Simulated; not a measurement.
Ideal-gas functions of CH3NOSi (`O[SiH]1C=N1`) at 400 K and 1 bar, from a frequency run at PBE0-D4/def2-TZVP.

Molar mass 73.13 g/mol, point group C1 (symmetry number 1), electronic degeneracy 1, moments of inertia 26.883, 106.944, 108.818 u Å². Harmonic wavenumbers (cm⁻¹, unscaled): 243, 292, 330, 603, 706, 774, 802, 854, 898, 988, 1211, 1542, 2324, 3088, 3915.

Use S(trans) = R[1.5 ln M + 2.5 ln T − 1.1517]; rotational temperatures θ = 24.2544 K / I; S(rot) = R[ln(√π/σ · √(T³/θAθBθC)) + 1.5]; for each mode x = 1.438777 ν̃/T, S = R[x/(eˣ − 1) − ln(1 − e⁻ˣ)] and H = RT x/(eˣ − 1); 1 cm⁻¹ = 0.0119627 kJ/mol; R = 8.31446 J/(mol·K).

**Question.** By hand: the entropy, in J/(mol·K).

**Answer.** Translation 168.5. Rotation: θ = 0.9022, 0.2268, 0.2229 K, giving 104.8. Vibration, mode by mode: 9.69, 8.28, 7.36, 3.34, 2.49, 2.05, 1.90, 1.64, 1.44, 1.11, 0.58, 0.21, 0.02, 0.00, 0.00, in all 40.1. Electronic 0.0. Sum 313.4 J/(mol·K).

**Question.** By hand: H − E and G − E in kJ/mol, counted from the electronic energy.

**Answer.** Zero-point energy ½ × 18570 × 0.0119627 = 111.1; thermal vibration 10.1; translation, rotation and pV give 4 RT = 13.3. H − E = 134.5 kJ/mol, and G − E = 134.5 − 400 × 313.4/1000 = 9.1 kJ/mol.

Vibration gives 13 % of the entropy. The sum counts one conformer and one mirror image; others add a mixing term.

Wall-clock times of runs on this molecule (7 atoms): PBE0-D4/def2-TZVP relaxation, 24 s; PBE0-D4/def2-TZVP vibrational analysis, 75 s. They ran on 2 threads of Arm Neoverse V1. The hosts were shared with other jobs. The program was a development build.
